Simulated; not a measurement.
Species: C3H8BO (charge -1, singlet). It need not be the lowest isomer of its formula. Whether it binds its extra electron was not tested at this geometry. 
Coordinates optimised at B3LYP-D3(BJ)/def2-TZVP:
SMILES: [CH2-]B(C)OC
```xyz
13

C     -0.3757     1.5901    -0.1069
B     -0.4858     0.1364    -0.0619
C     -1.8626    -0.6883    -0.1892
O      0.6249    -0.7716     0.1033
C      1.8990    -0.2260     0.2298
H     -1.2537     2.2226    -0.2342
H      0.5506     2.1570    -0.0218
H     -2.7247    -0.0258    -0.3158
H     -1.8459    -1.3790    -1.0440
H     -2.0485    -1.3097     0.6981
H      2.1828     0.3707    -0.6513
H      1.9788     0.4404     1.1029
H      2.6271    -1.0400     0.3468
```
Charge -1, spin multiplicity 1.

Total electronic energies in hartree. Cores are frozen in the correlated levels unless marked. No spin-orbit coupling. No relativistic terms. CBS marks a two-point X^-3 extrapolation of the correlation energy; Hartree-Fock from the larger set.

```json
[
 {"level": "HF/6-31G*", "program": "unnamed code", "energy (Eh)": "-217.79399"},
 {"level": "HF/aug-cc-pVQZ", "program": "unnamed code", "energy (Eh)": "-217.91536"},
 {"level": "revPBE-D4/def2-TZVPD", "program": "unnamed code + dftd4", "energy (Eh)": "-219.29506"},
 {"level": "PBE0/def2-SVP", "program": "unnamed code", "energy (Eh)": "-218.80973"},
 {"level": "BHLYP-D3(BJ)/def2-TZVPD", "program": "unnamed code + dftd3", "energy (Eh)": "-219.21462"},
 {"level": "B2GP-PLYP-D3(BJ)/def2-TZVPD", "program": "unnamed code + dftd3", "energy (Eh)": "-219.09906"},
 {"level": "B2GP-PLYP-D4/def2-TZVPD", "program": "unnamed code + dftd4", "energy (Eh)": "-219.09844"},
 {"level": "B2PLYP-D4/def2-TZVPD", "program": "unnamed code + dftd4", "energy (Eh)": "-219.14581"},
 {"level": "MP2/6-31G", "program": "unnamed code", "energy (Eh)": "-218.16570"},
 {"level": "SCS-MP2/aug-cc-pVDZ", "program": "unnamed code", "energy (Eh)": "-218.59375"},
 {"level": "SCS-MP2/cc-pVTZ", "program": "unnamed code", "energy (Eh)": "-218.78207"},
 {"level": "SCS-MP2/cc-pwCVTZ", "program": "unnamed code", "energy (Eh)": "-218.79659"},
 {"level": "CCSD/aug-cc-pVDZ", "program": "unnamed code", "energy (Eh)": "-218.65310"},
 {"level": "CCSD(T)/cc-pwCVTZ", "program": "unnamed code", "energy (Eh)": "-218.87601"},
 {"level": "CCSD(T)/CBS(aug-cc-pVTZ,aug-cc-pVQZ)", "program": "unnamed code", "energy (Eh)": "-218.9746"}
]
```

Totals of different functionals don't rank their quality; only differences between species are comparable.
